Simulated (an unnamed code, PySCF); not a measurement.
Dimer: ammonia borane (SMILES [BH3-][NH3+]) (first 8 atoms) with C2H4 (SMILES C=C); geometry from B3LYP-D3(BJ)/def2-TZVP.
(charge 0, multiplicity 1):
```xyz
14

B     -0.929     0.290     0.298
N      0.632    -0.167     0.570
H     -1.044     1.366     0.839
H     -1.607    -0.574     0.808
H     -1.049     0.344    -0.903
H      1.284     0.504     0.174
H      0.826    -1.072     0.153
H      0.812    -0.233     1.572
C      0.286     0.606     3.881
C     -0.108    -0.662     3.866
H      1.117     0.937     4.493
H     -0.222     1.357     3.287
H     -0.949    -0.980     3.260
H      0.384    -1.418     4.466
```

| level | interaction energy (kJ/mol) | minus MP2/CBS(aug-cc-pVDZ, aug-cc-pVTZ) + ΔCCSD(T)/aug-cc-pVDZ | cost |
|---|---|---|---|
| HF/aug-cc-pVTZ | -4.5 | 14.0 | - |
| SVWN5/def2-TZVPPD | -28.6 | -10.1 | ×0.8 |
| PBE/def2-TZVPPD | -14.3 | 4.2 | ×1 |
| PBE-D4/def2-TZVPPD | -21.0 | -2.5 | ×1 |
| revPBE/def2-TZVPPD | -5.6 | 12.9 | ×1 |
| B3LYP/3-21G (no counterpoise) | -20.8 | -2.3 | - |
| B3LYP/6-31G* | -11.7 | 6.8 | - |
| BHLYP/def2-TZVPPD | -11.8 | 6.7 | ×1 |
| CAM-B3LYP-D3(BJ)/def2-TZVPPD | -19.2 | -0.7 | ×2 |
| MP2/6-31G* (no counterpoise) | -20.6 | -2.1 | - |
| MP2/aug-cc-pVDZ | -16.5 | 2.0 | - |
| SCS-MP2/aug-cc-pVTZ | -15.1 | 3.4 | - |
| CCSD/aug-cc-pVDZ | -13.5 | 5.0 | - |
| MP2/CBS(aug-cc-pVDZ, aug-cc-pVTZ) + ΔCCSD(T)/aug-cc-pVDZ | -18.5 | 0.0 | ×30 |

 The comparison column counts from a level with limits of its own.

The rows run from -28.6 (SVWN5/def2-TZVPPD) to -4.5 kJ/mol (HF/aug-cc-pVTZ). The dispersion term adds -6.7 in PBE-D4. The 4 functionals in def2-TZVPPD without D3 or D4 span 22.9, from SVWN5 to revPBE.

Monomers are frozen at their geometry in the pair; levels with a basis set take the counterpoise correction. Rows marked so take none.

Correlated levels freeze the cores. CBS(a, b) extrapolates the correlation energy as X⁻³ and adds the Hartree–Fock energy of set b. Rows in 3-21G, 6-31G* carry no dispersion term and start afresh at each structure (6-31G* with six Cartesian d functions). MP2/6-31G* freezes PySCF's default core.

Run with the unnamed code; PySCF for 3-21G rows, 6-31G* rows, the dispersion terms. Values without a source in brackets are computed.

Costs are rough ratios of core time to PBE/def2-TZVPPD (about 14 s over the structures, on one shared machine); a dash marks a level with no comparable run of its own.
